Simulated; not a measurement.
Reactions of ClH3Si, SMILES `[SiH3]Cl`.

Program: an electronic-structure code. Geometries: PBE0-D4/def2-TZVP. ΔE: electronic, gas phase. CCSD(T)/CBS is the MP2 limit (def2-TZVPP, def2-QZVPP) plus CCSD(T) − MP2 in def2-TZVPP, frozen cores. This one scheme is used for every species. For Sc outer-core shells are correlated without core-valence functions, which leaves a few kJ/mol of doubt a bond. Scalar relativity is left out up to krypton. One conformer a species, not always the lowest. Close contacts that the SMILES don't draw, and that count in the energies: S···B 2.13 Å in `BC(C)=S`; S···B 2.10 Å in `BC([SiH3])=S`.

Task: Order these by ΔE at CCSD(T)/CBS, lowest first. (Estimate.)
A. `[SiH3]Cl` + `C[O][Sc]([Cl])[Cl]` → `[SiH3][O][Sc]([Cl])[Cl]` + `CCl`
B. `[SiH3]Cl` + `F[SiH2]P` → `F[SiH2]P[SiH3]` + HCl
C. `[SiH3]Cl` + `O[SiH2][NH][AlH2]` → `[AlH2][NH][SiH2]O[SiH3]` + HCl
D. `[SiH3]Cl` + `BC(C)=S` → `BC([SiH3])=S` + `CCl`
E. `[SiH3]Cl` + `[AlH2][SH]` → `[AlH2][S][SiH3]` + HCl
F. `[SiH3]Cl` + `C=CCN[SiH3]` → `C=CCN[SiH2]Cl` + SiH₄

Result: A (-36.8 kJ/mol), F (-25.8 kJ/mol), C (-13.1 kJ/mol), E (+31.3 kJ/mol), B (+63.9 kJ/mol), D (+139.1 kJ/mol).

Largest T1 diagnostic: 0.020, for `BC([SiH3])=S`.

Wall-clock times of runs on species here: PBE0-D4/def2-TZVP vibrational analysis (15 runs), 1.5 s to 4.2 min each. They ran on 2 to 4 threads of various AMD EPYC, Arm Neoverse and Intel Xeon processors (where recorded). Some shared hosts; development build.
